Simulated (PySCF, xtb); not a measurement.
In(H)2(F)(HOMe) (CH6FInO), SMILES OC.[InH2][F] (of its parts, which are bonded in the computed structure), neutral, multiplicity 1.

GFN2-xTB (xtb 6.7.1) at its own geometry gives an orbital gap of 5.49 eV and a dipole moment of 3.35 D.

Geometry optimised at r2SCAN-D4/def2-SVP. The def2 effective core potentials stand for the cores of In; spin–orbit coupling is left out.

Q: What does PySCF with ωB97X/def2-TZVP give? (Estimate from the structure and the level; the computed values follow.)

A: gap 11.80 eV (levels -10.82 and 0.98 eV), dipole 2.91 D.
